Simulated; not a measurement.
Species: Md4+. Configuration: [Rn] 5f11 (the NIST ground configuration).

Calculated with a radial shooting solver on a logarithmic mesh with Libxc functionals: Dirac Kohn-Sham, PBE, spin-unpolarised, spherical densities, finite nucleus; open shells fill j = l - 1/2 first; Fermi nuclear charge, rms radius 5.89 fm (estimated from 0.836 A^(1/3) + 0.57 fm).

Energy parts (hartree):
part                       energy
total                 -35807.9131
kinetic                46421.2709
electron-nucleus      -94667.3247
Hartree                13008.4069
exchange-correlation    -570.2662

Orbitals (lengths in bohr, moments of r in powers of bohr; <r^-3> diverges for s and p1/2):
orbital  occ.  eigenvalue (hartree)  <r^-3>
1s1/2       2             -5358.513       -
2s1/2       2             -1039.602       -
2p1/2       2             -1007.511       -
2p3/2       4             -781.2040   49880
3s1/2       2             -271.2554       -
3p1/2       2             -256.1774       -
3p3/2       4             -202.7753   12900
3d3/2       4             -179.0435    2318
3d5/2       6             -168.8642    1678
4s1/2       2             -73.95231       -
4p1/2       2             -66.87964       -
4p3/2       4             -52.31694    3585
4d3/2       4             -41.15937   616.9
4d5/2       6             -38.58890   433.0
4f5/2       6             -23.88762   112.9
4f7/2       8             -23.16921   104.2
5s1/2       2             -18.39726       -
5p1/2       2             -15.44768       -
5p3/2       4             -11.63787   932.2
5d3/2       4              -7.31423   138.5
5d5/2       6              -6.74960   95.30
5f5/2       6              -1.96729   14.45
5f7/2       5              -1.87958   12.99
6s1/2       2              -3.93409       -
6p1/2       2              -3.01735       -
6p3/2       4              -2.36453   151.6
6d3/2       0              -1.33335   13.90
6d5/2       0              -1.27760   9.410
7s1/2       0              -1.27149       -

The highest occupied level is 5f7/2 at -51.146 eV. For comparison, the ionisation energy in NIST's Atomic Spectra Database is 54 eV (theoretical). In exact Kohn-Sham theory the highest level is minus the ionisation energy, but local and semilocal functionals leave it too shallow, through self-interaction and a potential that decays too fast; potentials with the right tail come closer. Summed over all electrons, <r^2> = 44.07 bohr^2, which gives a Langevin (diamagnetic) susceptibility term of -34.9 x 10^-6 cm^3/mol. The density falls to 0.001 e/bohr^3 at r = 3.15 bohr.

Beside tabulated values, note that spin-unpolarised runs miss the spin-polarisation part of the exchange energy of open shells.

Run time: the calculation behind this took 0.21 s of wall time on one thread (processor not recorded).
